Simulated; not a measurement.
The dubnium ion Db6+, 99 electrons, occupied as [Rn] 5f13.

All-electron calculation, scalar-relativistic Kohn-Sham, PBE, spin-polarised, spherical densities, finite nucleus; open shells are filled with parallel spins first (spin-orbit coupling, left out, can overturn this in heavy ions); Fermi nuclear charge, rms radius 5.96 fm (estimated from 0.836 A^(1/3) + 0.57 fm). Program: a radial shooting solver on a logarithmic mesh with Libxc functionals.

Energy parts (eV):
| part | energy |
|---|---|
| total | -1073229.49 |
| kinetic | 1350845.52 |
| electron-nucleus | -2790577.85 |
| Hartree | 382848.95 |
| exchange-correlation | -16346.12 |

Orbitals (lengths in bohr, moments of r in powers of bohr; r(max) is where P^2 peaks; r(90%) holds 90 % of the orbital's charge):
orbital,occ.,eigenvalue (eV),r(max),<1/r>,r(90%)
1s down,1,-161704.9,0.006214,159.7,0.0208
1s up,1,-161704.9,0.006214,159.7,0.0208
2s up,1,-31975.77,0.03880,37.73,0.0730
2s down,1,-31975.76,0.03880,37.73,0.0730
2p up,3,-25079.43,0.03476,28.72,0.0743
2p down,3,-25079.42,0.03476,28.72,0.0743
3s up,1,-8461.265,0.1112,13.66,0.177
3s down,1,-8461.067,0.1112,13.66,0.177
3p up,3,-6600.902,0.1176,11.20,0.192
3p down,3,-6600.686,0.1176,11.20,0.192
3d up,5,-5310.325,0.09689,10.19,0.181
3d down,5,-5310.152,0.09689,10.19,0.181
4s up,1,-2375.502,0.2463,5.990,0.367
4s down,1,-2375.376,0.2463,5.990,0.367
4p up,3,-1771.463,0.2703,5.039,0.408
4p down,3,-1771.362,0.2703,5.039,0.408
4d up,5,-1279.547,0.2727,4.532,0.431
4d down,5,-1279.432,0.2727,4.532,0.431
4f up,7,-798.6224,0.2316,4.187,0.428
4f down,7,-798.4347,0.2316,4.187,0.428
5s up,1,-627.0345,0.4962,2.804,0.725
5s down,1,-626.4865,0.4961,2.805,0.725
5p up,3,-430.1471,0.5603,2.348,0.834
5p down,3,-429.4673,0.5601,2.349,0.834
5d up,5,-256.9827,0.6203,1.989,0.972
5d down,5,-256.2388,0.6201,1.989,0.972
6s up,1,-156.3563,1.014,1.234,1.53
6s down,1,-155.8036,1.014,1.232,1.53
6p up,3,-106.3624,1.219,0.9755,1.89
6p down,3,-105.9885,1.221,0.9733,1.89
5f up,7,-97.7342,0.7166,1.505,1.33
5f down,6,-97.0289,0.7165,1.504,1.33
6d up,0,-64.1729,1.564,0.7210,2.53
6d down,0,-63.9803,1.567,0.7189,2.53
7s up,0,-59.6085,2.168,0.5677,3.15
7s down,0,-59.4993,2.171,0.5670,3.16

The highest occupied level is 5f down at -97.029 eV. The electron density at the nucleus is 2.137e+07 e/bohr^3 (large components only). For comparison, the ionisation energy in NIST's Atomic Spectra Database is 99 eV (theoretical). In exact Kohn-Sham theory the highest level is minus the ionisation energy, but local and semilocal functionals leave it too shallow, through self-interaction and a potential that decays too fast; potentials with the right tail come closer.

Cost: the calculation behind this needed 0.46 s on one thread (processor not recorded).
